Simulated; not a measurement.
The numbers below are computed, except where a source is named.
All-electron atom: Md22+ in [Xe] 4f14 5d10 6s1. Code: a radial shooting solver on a logarithmic mesh with Libxc functionals. Model: Dirac Kohn-Sham, exchange-only PBE, spin-unpolarised, spherical densities, finite nucleus; Fermi nuclear charge, rms radius 5.89 fm (estimated from 0.836 A^(1/3) + 0.57 fm).

Normalised radial functions P(r) = r R(r) (large component), r in bohr:

r,5s1/2,5d3/2,5d5/2
0.0007532,0.1815,0.0001,0.0000
0.0009887,0.2118,0.0001,0.0000
0.001308,0.2454,0.0003,0.0001
0.001731,0.2797,0.0005,0.0001
0.002272,0.3109,0.0009,0.0003
0.003006,0.3363,0.0016,0.0006
0.003946,0.3476,0.0029,0.0013
0.005221,0.3358,0.0055,0.0029
0.006853,0.2901,0.0103,0.0060
0.009067,0.1958,0.0195,0.0125
0.012,0.0466,0.0367,0.0257
0.01575,-0.1434,0.0669,0.0500
0.02083,-0.3501,0.1202,0.0956
0.02735,-0.4910,0.2035,0.1702
0.03618,-0.4718,0.3273,0.2869
0.0475,-0.2152,0.4733,0.4328
0.06284,0.2520,0.6000,0.5742
0.08315,0.6620,0.5992,0.6082
0.1091,0.6163,0.3592,0.4144
0.1444,-0.0547,-0.1554,-0.0674
0.1895,-0.8437,-0.6957,-0.6263
0.2508,-0.8750,-0.8403,-0.8517
0.3292,0.1508,-0.2824,-0.3834
0.4356,1.3711,0.7326,0.6085
0.5763,1.6191,1.4230,1.3682
0.7564,0.9841,1.3085,1.3378
1.001,0.3158,0.6937,0.7478
1.314,0.0525,0.2120,0.2410
1.738,0.0034,0.0303,0.0367
2.282,0.0001,0.0018,0.0024
3.019,0.0000,0.0000,0.0000

5s1/2: eigenvalue -950.11 eV, 4 radial nodes at r = 0.0129, 0.0545, 0.142, 0.319 bohr, <r> = 0.545 bohr, 90 % of the charge inside 0.765 bohr. 5d3/2: eigenvalue -632.13 eV, 2 radial nodes at r = 0.134, 0.357 bohr, <r> = 0.661 bohr, 90 % of the charge inside 0.942 bohr. 5d5/2: eigenvalue -613.69 eV, 2 radial nodes at r = 0.140, 0.370 bohr, <r> = 0.680 bohr, 90 % of the charge inside 0.968 bohr.

Time and hardware: the run behind this took 0.21 s (wall time) on one thread (processor not recorded).
